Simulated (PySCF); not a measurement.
Task: Write Cartesian coordinates for `O=[N+]([O-])c1cccs1` as optimised with PBE0-D3(BJ)/def2-SVP.

Result: 
```
atom  x, y, z in Å
O1     2.4305    1.4727   -0.7981
N2     2.0089    0.3488   -0.6134
O3     2.6365   -0.6782   -0.7465
C4     0.6376    0.2338   -0.2030
C5    -0.0356   -0.9279    0.0781
C6    -1.3751   -0.6589    0.4495
C7    -1.6621    0.6865    0.4317
S8    -0.3224    1.6494   -0.0252
H9     0.4360   -1.9077    0.0133
H10   -2.1029   -1.4247    0.7190
H11   -2.6114    1.1657    0.6703
```

Orientation and origin are arbitrary. Atoms count from 1 in this order. Of the pairs four or more bonds apart, O3···H9 is among the closest relative to their van der Waals radii: 2.63 Å, 97 % of the sum of Bondi's values. The 3 C–C bonds span 1.372 Å (C4–C5, aromatic) to 1.416 Å (C5–C6, aromatic), a spread of 0.044 Å. S8 (thiophene-type sulfur) is bent (angle 90.1°). N2 (nitro nitrogen) is planar (angles 126.0°, 117.3° and 116.7°, sum 360.0°, 0.00 Å off the plane of its three neighbours).

Bonds between heavy atoms (Å): O1=N2 1.215, N2–O3 1.211, N2–C4 1.436, C4–C5 1.372, C5–C6 1.416, C6–C7 1.376, C7–S8 1.712, C4–S8 1.720.

Computed, not measured: PBE0-D3(BJ)/def2-SVP geometry optimisation, gas phase in PySCF.

Point group: Cs (tolerance 0.08 Å). No PBE0-D3(BJ)/def2-SVP frequencies stand behind this structure, so it isn't proved a minimum.

The run took 82 s of wall time on Arm Neoverse V2, one thread (shared host), and the process peaked at 0.55 GiB of memory. These figures are those of the optimisation.
